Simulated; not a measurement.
Input file for the program: R-CCSD(T)/cc-pVTZ on AsBH6 (SMILES B.[AsH3]), atoms moved off the minimum. The run froze 15 orbitals, filled d shells among them.

Input:
```yaml
crystal:
  periodic: [false, false, false]
  atoms:
    - {symbol: B, position_ang: [0.73230098, 1.32539788, 1.04955351]}
    - {symbol: H, position_ang: [1.68653303, 1.21943051, 1.20145272]}
    - {symbol: H, position_ang: [0.33572968, 2.38783282, 0.21477297]}
    - {symbol: H, position_ang: [0.02368568, 1.26243980, 1.92032323]}
    - {symbol: As, position_ang: [-0.21248682, -0.26076476, -0.02562594]}
    - {symbol: H, position_ang: [0.49663420, -0.58352234, -1.64397157]}
    - {symbol: H, position_ang: [-1.59841241, -0.37344171, -0.71763795]}
    - {symbol: H, position_ang: [0.05596229, -1.44906622, 0.46651919]}
basis:
  gaussian:
    orbitals: cc-pVTZ
magnetization: {spin_polarized: false}
correlation: {method: ccsd_t, electrons: outside_noble_gas}
scf: {lower_state_search: off}
output: {forces: true}
```

The log:

```
WARN dft: RAYON_NUM_THREADS=1 ignored (pool sized by the plan → 1); use --threads N
Functional definition: HF
these checks for a lower state are left out or cut short: starts, cluster_reference, orbital_swaps, neighbouring_geometries, increment
integrals: 0.40 GiB planned
899 factors; integrals over basis functions are off by at most 1.3e-3 eV
mean field: 0.40 GiB planned
mean field evaluation 1: about -61557.5926 eV, gradient 2.2e1 eV
mean field evaluation 2: about -61557.6648 eV, gradient 2.3e1 eV
mean field evaluation 4: about -61559.7361 eV, gradient 2.4e0 eV
mean field evaluation 8: about -61559.7633 eV, gradient 1.4e-1 eV
mean field -61559.76340833 eV, -2262.2795785498 hartree, gradient 2.5e-6 eV, S^2 0.000000; 0 other end points of the search recorded, 0 dependent functions left out
15 core orbitals not correlated
reference -61559.76340833 eV, -2262.2795785498 hartree; 7, 7 occupied and 135, 135 virtual orbitals, 899 factors
densities: 1.54 GiB planned
second order -8.02352747 eV of doubles, -0.00000000 eV of singles
coupled cluster: 0.89 GiB planned
cycle   1  -8.88179027 eV  change   -8.6e-1 eV  update   7.4e-2
cycle   2  -9.21173041 eV  change   -3.3e-1 eV  update   2.6e-2
cycle   3  -9.24391558 eV  change   -3.2e-2 eV  update   8.6e-3
cycle   4  -9.24020865 eV  change    3.7e-3 eV  update   2.8e-3
cycle   5  -9.23928354 eV  change    9.3e-4 eV  update   8.2e-4
cycle   6  -9.23919097 eV  change    9.3e-5 eV  update   3.0e-4
cycle   7  -9.23921445 eV  change   -2.3e-5 eV  update   1.0e-4
cycle   8  -9.23923506 eV  change   -2.1e-5 eV  update   3.6e-5
cycle   9  -9.23923132 eV  change    3.7e-6 eV  update   1.2e-5
cycle  10  -9.23922991 eV  change    1.4e-6 eV  update   4.1e-6
perturbative correction -0.31858954 eV, -0.0117079496 hartree
the calculation of the forces begins
mean field evaluation 16: about -61559.7634 eV, gradient 2.5e-6 eV
Total energy: -61569.32122778 eV, -2262.6308219361 hartree
Atom 0 at     0.732301     1.325398     1.049554 Å, force    -9.811870     3.645966    -4.431891 eV/Å
Atom 1 at     1.686533     1.219431     1.201453 Å, force     9.314927    -1.627187     1.012812 eV/Å
Atom 2 at     0.335730     2.387833     0.214773 Å, force     0.839263    -1.900250     1.540551 eV/Å
Atom 3 at     0.023686     1.262440     1.920323 Å, force    -1.238917     0.078014     1.924861 eV/Å
Atom 4 at    -0.212487    -0.260765    -0.025626 Å, force     0.584557     4.869595    -5.737521 eV/Å
Atom 5 at     0.496634    -0.583522    -1.643972 Å, force    -0.883809     0.473425     2.559966 eV/Å
Atom 6 at    -1.598412    -0.373442    -0.717638 Å, force     0.523072     0.116425     0.979374 eV/Å
Atom 7 at     0.055962    -1.449066     0.466519 Å, force     0.672777    -5.655988     2.151847 eV/Å
Dipole moment:    -0.345983    -0.702730    -0.252853 e Å
Checks for a lower state left out: starts, cluster_reference, orbital_swaps, neighbouring_geometries, increment
```

The run converged.

Cost: around 110 core-seconds (rough).
